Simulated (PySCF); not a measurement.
# Interval between two levels of Rn²⁺ by level of theory

Rn²⁺ [Xe] 4f14 5d10 6s2 6p4 [3P2, M_J = 2] → Rn²⁺ [Xe] 4f14 5d10 6s1 6p5 [3P2, M_J = 2], as a difference of total energies. Calculation: PySCF 2.14, in x2c-TZVPall-2c (11s11p9d3f, 110 functions); the two-component X2C-1e Hamiltonian. Correlated levels: [Kr] 4d10 4f14 frozen; the 24 highest virtual spinors dropped. "Screened" scales the spin-orbit matrix elements by Boettger's factors to mimic the two-electron term; Breit and QED terms are absent.

```csv
method,interval between two levels (cm⁻¹)
GHF (screened spin-orbit),141230
GMP2 (screened spin-orbit),131340
```

The labels give the starting determinants; with spin-orbit coupling the two ends relaxed to ⟨J²⟩ = 6.03, ⟨L²⟩ = 3.14, ⟨S²⟩ = 1.82 and ⟨J²⟩ = 6.02, ⟨L²⟩ = 2.28, ⟨S²⟩ = 2.27.
